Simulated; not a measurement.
Values are calculated unless marked as measured or tabulated.
Exchange energies: the exact (Fock) value of the Kohn-Sham orbitals and density-functional approximations, in hartree. Species: Eu [Xe] 4f7 6s2; He [He]; Fr4+ [Hg] 6p3; La3+ [Xe]. Level of theory: non-relativistic Kohn-Sham, PBE, spin-polarised, spherical densities, point nucleus (a radial shooting solver on a logarithmic mesh with Libxc functionals). Every spin shell is full or empty, so the densities are truly spherical. Functionals are evaluated on that one density, not self-consistently.

exact: Eu -230.294; He -1.01337; Fr4+ -393.276; La3+ -193.720
LDA: Eu -220.63; He -0.87522; Fr4+ -378.69; La3+ -184.75
PBEsol: Eu -225.93; He -0.95917; Fr4+ -386.28; La3+ -189.50
PW91: Eu -230.69; He -1.0082; Fr4+ -393.29; La3+ -193.70
PW86: Eu -229.98; He -1.0247; Fr4+ -391.48; La3+ -193.22
OPTX: Eu -234.17; He -1.0169; Fr4+ -400.95; La3+ -196.34
AM05: Eu -221.22; He -0.90824; Fr4+ -379.42; La3+ -185.33
G96: Eu -231.57; He -1.0194; Fr4+ -394.97; La3+ -194.42
APBE: Eu -231.29; He -1.0217; Fr4+ -394.02; La3+ -194.25
revTPSS: Eu -228.48; He -1.0192; Fr4+ -389.61; La3+ -191.90
MS2: Eu -229.14; He -1.0225; Fr4+ -390.51; La3+ -192.52

Run times: 4 timed runs behind this took 0.12 to 0.45 s of wall time each, on one thread (processor not recorded).
